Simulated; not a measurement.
Values are calculated unless marked as measured or tabulated.
Coulomb parameter of the 5f shell of the plutonium ion Pu2+ in the model configuration [Rn] 5f4 7p2, as a second difference U = [E(n + 0.5) + E(n - 0.5) - 2 E(n)] / (0.5)^2 with all orbitals relaxed. "Bare": the charge of the atom changes with n. "Screened": the 7p shell takes up the change at fixed total charge, which measures U(5f,5f) + U(7p,7p) - 2 U(5f,7p). Code: a radial shooting solver on a logarithmic mesh with Libxc functionals. Model: scalar-relativistic Kohn-Sham, BLYP, spin-unpolarised, spherical densities, finite nucleus; Fermi nuclear charge, rms radius 5.8948 fm.

| case | configuration | E - E(n) (eV) |
|---|---|---|
| start | [Rn] 5f4 7p2 | 0.000 |
| bare +0.5 | [Rn] 5f4.5 7p2 | -12.404 |
| bare -0.5 | [Rn] 5f3.5 7p2 | 15.831 |
| screened +0.5 | [Rn] 5f4.5 7p1.5 | -6.819 |
| screened -0.5 | [Rn] 5f3.5 7p2.5 | 8.214 |

U(bare) = 13.710 eV, U(screened by 7p) = 5.580 eV, against the Slater integral F0(5f,5f) = 19.944 eV with frozen orbitals.

Timing: 5 timed runs behind this took 0.14 to 0.15 s of wall time each (median 0.14 s), on one thread (processor not recorded).
